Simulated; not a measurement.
The numbers below are computed, except where a source is named.
Dispersion coefficients C6 (hartree bohr^6) between ground-configuration atoms and ions, from the Casimir-Polder integral (3/pi) of alpha_A(iw) alpha_B(iw). Code: a radial shooting solver on a logarithmic mesh with Libxc functionals. Model: scalar-relativistic Kohn-Sham, LDA (Slater exchange, Perdew-Wang correlation), spin-polarised, spherical densities, finite nucleus; open shells are filled with parallel spins first (spin-orbit coupling, left out, can overturn this in heavy ions); Fermi nuclear charge, rms radius of each element as measured or else 0.836 A^(1/3) + 0.57 fm. Response by self-consistent Sternheimer equations with the Hartree and adiabatic LDA kernel, the relativistic mass of each level held fixed and spin-orbit coupling left out. For heavy and open-shell atoms this level of theory can miss by tens of per cent.

\begin{tabular}{lrrrrrrr}
C6 & N & Hf+ & Rf & Xe+ & Sg2+ & Mn & Fm2+ \\ \hline
N & 28.01 &  &  &  &  &  &  \\
Hf+ & 110.6 & 480.7 &  &  &  &  &  \\
Rf & 169.7 & 759.6 & 1222 &  &  &  &  \\
Xe+ & 66.50 & 258.8 & 395.6 & 158.4 &  &  &  \\
Sg2+ & 70.34 & 278.7 & 428.6 & 167.5 & 178.4 &  &  \\
Mn & 116.4 & 532.6 & 857.5 & 270.1 & 293.4 & 606.4 &  \\
Fm2+ & 42.08 & 156.0 & 236.3 & 101.6 & 108.3 & 157.9 & 70.50 \\
\end{tabular}

Static polarisabilities (bohr^3): N ([He] 2s2 2p3) 8.191, Hf+ ([Xe] 4f14 5d1 6s2) 48.97, Rf ([Rn] 5f14 6d2 7s2) 101.2, Xe+ ([Kr] 4d10 5s2 5p5) 18.20, Sg2+ ([Rn] 5f14 6d3 7s1) 21.18, Mn ([Ar] 3d5 4s2) 65.72, Fm2+ ([Rn] 5f12) 9.838. The combination rule 2 Ca Cb / ((alpha_b/alpha_a) Ca + (alpha_a/alpha_b) Cb) gives 70.67 for N-Sg2+, against 70.34 from the integral.

Run times: 7 timed runs behind this took 0.44 to 4.7 s of wall time each (median 3.7 s), on one thread (processor not recorded).
